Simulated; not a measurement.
Calculated with an electronic-structure code (gas phase, PBE0-D4/def2-TZVP geometries, no zero-point term in ΔE). CBS: MP2 limit from def2 TZ/QZ plus the TZ coupled-cluster correction, frozen cores. This one scheme is used for every species. DFT in def2-TZVPP. Elements past krypton have def2 core potentials. For Sn outer-core shells are correlated without core-valence functions, which leaves a few kJ/mol of doubt a bond. Each species was taken in one conformer, which may not be the lowest.

Reaction (ligand exchange at the Sn–C bond): `[CH3][SnH2][CH]=O` + `C=N` → `C=[N][SnH2][CH3]` + `C=O`

`[CH3][SnH2][CH]=O`:

```xyz
10

C     0.130    1.518    0.563
Sn   -0.072   -0.605    0.616
C    -0.097   -1.269   -1.491
O     0.126   -0.493   -2.379
H     0.508    1.891    1.515
H     0.827    1.783   -0.233
H    -0.835    1.977    0.355
H     1.248   -1.356    1.407
H    -1.519   -1.108    1.383
H    -0.316   -2.337   -1.737
```

`C=N`:

Z-matrix (Å, degrees):
```
C
N 1 1.261
H 1 1.096 2 124.9
H 1 1.092 2 118.8 3 -180.0
H 2 1.021 1 111.0 3 -0.0
```

`C=[N][SnH2][CH3]`:

Z-matrix (Å, degrees):
```
Sn
N 1 2.059
C 1 2.131 2 106.3
H 1 1.720 2 107.7 3 121.0
H 1 1.708 2 106.7 3 -119.6
C 2 1.257 1 119.5 3 -122.1
H 3 1.090 1 109.7 2 63.8
H 3 1.090 1 109.2 2 -55.7
H 3 1.090 1 110.5 2 -175.8
H 6 1.104 2 125.7 1 -0.7
H 6 1.100 2 119.7 1 179.3
```

`C=O`:

Z-matrix (Å, degrees):
```
C
O 1 1.195
H 1 1.109 2 122.0
H 1 1.109 2 122.0 3 -180.0
```

```tsv
level	ΔE (kJ/mol)
PBE-D4	-10.5
B2PLYP	-20.0
SCS-MP2/def2-QZVPP	-27.0
HF/CBS(def2)	-27.0
```

(1) What does CCSD(T)/CBS give? (Best estimate.)

Largest T1 diagnostic among the species: 0.015.

## Answers

(1) The program gave: -20.9 kJ/mol. The listed levels differ from it by 10.4, 0.9, -6.1, -6.1 kJ/mol.

From PBE to PBE0 (25 % exact exchange), in def2-TZVPP and without D4, ΔE moves by −3.6 kJ/mol.

CCSD(T)/CBS has its own doubt, a few kJ/mol and more with outer-core shells, so smaller differences from it don't rank the levels.

Wall-clock times of runs on species here (4 to 11 atoms): PBE0-D4/def2-TZVPP single point (4 runs), 0.35 to 2.4 s each on 2 to 4 threads; PBE-D4/def2-TZVPP single point (4 runs), 0.4 to 2.1 s each on 2 to 4 threads; PBE0-D4/def2-TZVP vibrational analysis (2 runs), 4 to 11 s each on 2 threads; PBE0-D4/def2-TZVP relaxation (4 runs), 4.1 s to 2.4 min each on 2 to 4 threads; MP2/def2-QZVPP single point (2 runs), 17 to 18 s each on 4 threads; CCSD(T)/def2-TZVPP single point (4 runs), 1 s to 2.7 min each on 2 to 4 threads. The processor was Arm Neoverse V2 (where recorded). Some hosts were shared, and the program was a development build.
